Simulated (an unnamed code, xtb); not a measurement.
# Relative energy of two isomers of CH4BFSi

Structure X: `FB=C[SiH3]`, a singlet. Structure Y: `B=C[SiH2]F`, a singlet. Both are isolated molecules in the gas phase, relaxed with PBE0-D3(BJ)/pcseg-1, each in the lowest conformer that the search found.

Energies in hartree; the thermal terms are from PBE0-D3(BJ)/pcseg-1 harmonic frequencies (ideal gas, rigid rotor, one conformer each, 298.15 K, 1 atm) and include the zero-point energy:

|  | X | Y |
| --- | --- | --- |
| E, CCSD(T)/def2-TZVP | −454.006604 | −454.017579 |
| zero-point energy | 0.046090 | 0.046622 |
| H(298 K) − E | 0.052669 | 0.053227 |
| G(298 K) − E | 0.017223 | 0.017998 |

Q: Work out ΔE, ΔE₀, ΔH and ΔG for X → Y in kJ/mol (1 Eh = 2625.50 kJ/mol) and the equilibrium ratio [Y]/[X].

A: 1. ΔE = −454.017579 − (−454.006604) = −0.010975 Eh = −28.81 kJ/mol.
2. ΔE₀ = ΔE + ΔZPE = −0.010975 + (+0.000532) Eh = −27.42 kJ/mol.
3. ΔH = ΔE + (+0.000558) Eh = −27.35 kJ/mol.
4. ΔG = ΔE + (+0.000775) Eh = −26.78 kJ/mol, so ΔS = (ΔH − ΔG)/T = −1.9 J/(mol K).
5. kT = 0.9442 mEh, so K = [Y]/[X] = exp(−ΔG/kT) = exp(+10.80) ≈ 4.9 × 10^4.

Structure Y is favoured at this temperature. An error of 4 kJ/mol in ΔG would change K by a factor of 5. HF/STO-3G, r2SCAN-D4/def2-SVP gave ΔE the other sign. Mirror images and further conformers aren't counted.

As drawn, Y has 1 F–Si, 1 B–H in place of 1 B–F, 1 Si–H.

Other levels gave ΔE = −45.2 (GFN2-xTB); +127.3 (HF/STO-3G, GFN2-xTB geometries); +18.5 (r2SCAN-D4/def2-SVP, GFN2-xTB geometries); −2.2 (PBE0-D3(BJ)/pcseg-1); −25.7 (HF/def2-TZVP); −30.8 (MP2/def2-TZVP) kJ/mol. The correlated steps freeze 8 core orbitals. Programs: unnamed code, xtb 6.7.1.

Wall time of the runs with 8 atoms in the input: unnamed code (10 runs), 0.1 to 47 s each. They ran on 2 threads of Intel Xeon Platinum 8375C (Ice Lake). The hosts were shared, so the times are rough. The unnamed code was a development build.
